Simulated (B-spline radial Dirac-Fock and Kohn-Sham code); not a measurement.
**Relativistic shifts of the levels of Po⁶⁹⁺**

System: the Po⁶⁹⁺ ion in the configuration 1s2 2s2 2p6 3s2 3p3.

Both columns are ΔSCF binding energies of the configuration average from an atomic code on a B-spline grid: non-relativistic Hartree-Fock with a point nucleus, and Dirac-Fock with a finite nucleus and the Coulomb interaction alone, averaged over the two j levels with weights 2j+1.

| shell | Hartree-Fock (eV) | Dirac-Fock (eV) | shift (eV) | shift (%) |
| --- | --- | --- | --- | --- |
| 1s | 89550.2 | 99762.7 | +10212.48 | +11.40 |
| 2s | 19925.5 | 22848.8 | +2923.30 | +14.67 |
| 3s | 8237.8 | 9147.1 | +909.31 | +11.04 |
| 3p | 8068.9 | 8480.3 | +411.40 | +5.10 |

Relativity binds 1s, 2s, 3s, 3p more strongly, among those listed most of all 2s in relative terms.

Values without a named source are computed, but for edge energies of neutral atoms, which are taken from tables.
